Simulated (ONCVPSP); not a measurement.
# Pseudopotential generation for Po (Z = 84): ONCV, Wu-Cohen, fully relativistic.

```json
{
  "Element": "Po",
  "Generator": "ONCVPSP 4.0.1",
  "Type": "optimised norm-conserving Vanderbilt (ONCV)",
  "Functional": "Wu-Cohen",
  "Relativity": "fully relativistic",
  "Frozen core": "[Kr] 4d10 4f14",
  "Valence charge": "24",
  "Reference configuration": "5s2 5p6 5d10 6s2 6p4",
  "Partial waves": "5s+6s: rc 1.25 bohr, ncon 4, nbas 9, qcut 10.1 1/bohr, 2 projectors; 5p+6p: rc 1.40 bohr, ncon 4, nbas 9, qcut 10.5 1/bohr, 2 projectors; 5d: rc 1.85 bohr, ncon 4, nbas 9, qcut 9.6 1/bohr, 1 projector; f scattering state at 0.04 Ha: rc 1.90 bohr, ncon 4, nbas 8, qcut 6.7 1/bohr, 2 projectors, debl 1.2 Ha",
  "Local potential": "polynomial inside 0.95 bohr (lpopt 5, dvloc0 1 Ha)",
  "Core correction": "Teter function fitted to the true core (icmod 2), fcfact 0.65"
}
```

Open shells are filled in proportion to 2j + 1.

All-electron outer shells of the reference configuration (Wu-Cohen, scalar-relativistic, ld1.x):

```json
{"shell": "4d", "level (eV)": "-458.85", "outermost node (bohr)": "0.18", "outermost maximum (bohr)": "0.38"}
{"shell": "4f", "level (eV)": "-173.14", "outermost node (bohr)": "–", "outermost maximum (bohr)": "0.34"}
{"shell": "5s", "level (eV)": "-171.91", "outermost node (bohr)": "0.43", "outermost maximum (bohr)": "0.76"}
{"shell": "5p", "level (eV)": "-106.13", "outermost node (bohr)": "0.47", "outermost maximum (bohr)": "0.83"}
{"shell": "5d", "level (eV)": "-33.17", "outermost node (bohr)": "0.50", "outermost maximum (bohr)": "0.99"}
{"shell": "6s", "level (eV)": "-16.97", "outermost node (bohr)": "0.96", "outermost maximum (bohr)": "1.79"}
{"shell": "6p", "level (eV)": "-5.65", "outermost node (bohr)": "1.11", "outermost maximum (bohr)": "2.30"}
```

(1) Estimate the cutoffs (Ha) at which the residual kinetic energy of the hardest occupied pseudo-wave falls to 1 and 0.1 mHa per electron.

(2) Does the potential have ghost states?

(3) Tests: 5s2 5p6 5d10 6s2 6p3; 5s2 5p6 5d10 6s2 6p2; 5s2 5p6 5d10 6s2 6p1; 5s2 5p6 5d10 6s2 6p0. Which has the largest error in its energy relative to the reference configuration, and how large is it?

Results:

(1) 40 Ha and 45 Ha.

(2) No bound ghost flagged; GHOST(+) flagged for s at 135.6 eV, f7/2 at 452.4 eV, f5/2 at 472.4 eV.

(3) 5s2 5p6 5d10 6s2 6p2, with +1.0 meV (all-electron minus pseudo) on +26.70 eV.

Cost: the ONCVPSP run behind this took 11 s (wall time) on one thread (processor not recorded).
